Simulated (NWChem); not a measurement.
Molecule: AlH$_{3}$SCl$_{2}$; SMILES of its parts S.[Cl][AlH][Cl]

```xyz
7

Al     0.2988     0.2299     0.6849
H      0.1139     0.1322     2.2436
Cl    -0.2910     2.0075    -0.3379
Cl     1.9058    -0.8610    -0.2085
S     -1.6868    -1.2144    -0.0647
H     -1.4380    -1.1884    -1.3912
H     -1.1460    -2.4404     0.1028
```
Atoms are numbered in this order, from 1.

All runs: NWChem. Pople sets run with spherical d functions. STO-3G and 3-21G are far too small for this property and stand as cheap habits. All runs use the structure optimised with B3LYP/6-31G* (spherical d). Field at 589 nm.

Task: Order these by “isotropic polarisability (bohr³)”, lowest first: B3LYP/def2-SVPD; B3LYP/def2-SVP; B3LYP/STO-3G.

Result: B3LYP/STO-3G (26.3), B3LYP/def2-SVP (57.1), B3LYP/def2-SVPD (80.8)
